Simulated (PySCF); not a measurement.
## Telling isomers of C₇H₁₃OP apart by NMR

Method: GIAO PBE0/pcSseg-1 shieldings, GFN2-xTB structure, in PySCF (no solvent, averaged over atoms made equivalent by symmetry, fast rotation or ring inversion, non-relativistic, single conformer).

Referencing at the same level of theory: $^{1}$H, $^{13}$C against TMS. Splittings of carbon signals by F and P are missing where no couplings were computed. Where no couplings were computed, multiplicities follow the n + 1 count of equivalent neighbours, and m marks all less simple cases (inequivalent or close neighbours, rings, F or P nearby). Shifts are as computed. Against solution values, carbons near 30 ppm lie about +3 ppm off and those near 130 ppm about +5 ppm. Of 1211 compounds with measured shifts, 218 miss one by over three times the rms of a fit or turn the order of signals round; such compounds aren't used in these exercises.

(1) Tabulate the signals of `O=[P@]12CCC[C@H]1CCC2`, `C[C@@H]1C[P@]1(=O)C1CCC1` and their relative energies.

(2) What is the quickest way to tell O=[P@]12CCC[C@H]1CCC2 from C[C@@H]1C[P@]1(=O)C1CCC1?

Answers

(1) 
```json
{"SMILES": "O=[P@]12CCC[C@H]1CCC2", "carbon types": "1×CH 6×CH2", "δC": "40.3, 34.3, 33.4, 26.5", "δH": "2.04 (m, 2H), 1.87 (m, 1H), 1.84 (m, 2H), 1.71 (m, 2H), 1.57 (m, 2H), 1.43 (m, 2H), 1.15 (m, 2H)", "E rel. (kcal/mol)": "0.0"}
{"SMILES": "C[C@@H]1C[P@]1(=O)C1CCC1", "carbon types": "2×CH 4×CH2 1×CH3", "δC": "32.6, 22.6, 21.2, 21.2, 21.0, 19.9, 17.8", "δH": "3.04 (m, 1H), 2.87 (m, 1H), 2.32 (m, 1H), 2.16 (m, 1H), 2.11 (m, 1H), 2.09 (m, 1H), 2.08 (m, 1H), 1.96 (m, 1H), 1.86 (m, 1H), 1.08 (m, 3H), 0.18 (m, 1H)", "E rel. (kcal/mol)": "52.2"}
```

Energies are electronic energies at PBE0/pcSseg-1 on these geometries, without zero-point or thermal terms, each for the one conformer computed, which needn't be the lowest.

(2) Count the carbon signals: 4 against 7. The first has an sp3 CH2 in a ring at 34.3 ppm, the second a methyl carbon (CH3) at 17.8 ppm. Their most deshielded carbons lie at 40.3 and 32.6 ppm. In the proton spectra the most deshielded non-exchanging signals are 2.04 (m, 2H) and 3.04 (m, 1H).

Time and hardware: of two timed runs behind this (PBE0/pcSseg-1 NMR shielding; inputs of 22 atoms), the shorter needed 61 s of wall time and the longer 84 s, on one thread of Arm Neoverse V1 (where recorded). Some hosts were shared with other jobs, which can slow a run.
